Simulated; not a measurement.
Gas-phase electronic energies from the program, PBE0-D4/def2-TZVP geometries. CCSD(T)/CBS is the MP2 limit (def2-TZVPP, def2-QZVPP) plus CCSD(T) − MP2 in def2-TZVPP, frozen cores. def2 core potentials past Kr. For Ge, Sn outer-core shells are correlated without core-valence functions, which leaves a few kJ/mol of doubt a bond. Scalar relativity is left out up to krypton. Each species was taken in one conformer, which may not be the lowest.

Reaction (redistribution): `[F][Sn]([F])([F])[GeH3]` + `CO[SiH2]SC` → `CO[SiH2][GeH3]` + `C[S][Sn]([F])([F])[F]`

```json
{"species": "`[F][Sn]([F])([F])[GeH3]`", "MP2/def2-QZVPP energy (Eh)": "-2590.97114"}
{"species": "`CO[SiH2]SC`", "MP2/def2-QZVPP energy (Eh)": "-842.85556"}
{"species": "`CO[SiH2][GeH3]`", "MP2/def2-QZVPP energy (Eh)": "-2482.93763"}
{"species": "`C[S][Sn]([F])([F])[F]`", "MP2/def2-QZVPP energy (Eh)": "-950.86113"}
```

Question: Work out ΔE.

Answer: ΔE = (-2482.93763) + (-950.86113) − (-2590.97114) − (-842.85556) = 0.02794 Eh = +73.4 kJ/mol. CCSD(T)/CBS gives +67.5 kJ/mol.

Largest T1 diagnostic among the species: 0.014.

From BLYP to BHLYP (50 % exact exchange), in def2-TZVPP and without D4, ΔE moves by +3.5 kJ/mol. Leaving LDA and LC-ωPBE aside and taking each functional with its dispersion term where it has one, the values, not all of them listed here, spread over 10.4 kJ/mol, from B97M-V to ωB97M-V. LDA lies +5.0 kJ/mol from PBE without D4.

Wall times of runs on species here (8 to 13 atoms): PBE0-D4/def2-TZVPP single point (4 runs), 2.9 to 12 s each on 2 to 4 threads, plus one NVIDIA H100 GPU for one of the runs; CCSD(T)/def2-TZVPP single point (4 runs), 20 s to 4.9 min each on 2 to 4 threads, plus one NVIDIA H100 GPU for one of the runs. They ran on various AMD EPYC, Arm Neoverse and Intel Xeon processors (where recorded). Some hosts and some GPUs were shared, and the program was a development build.
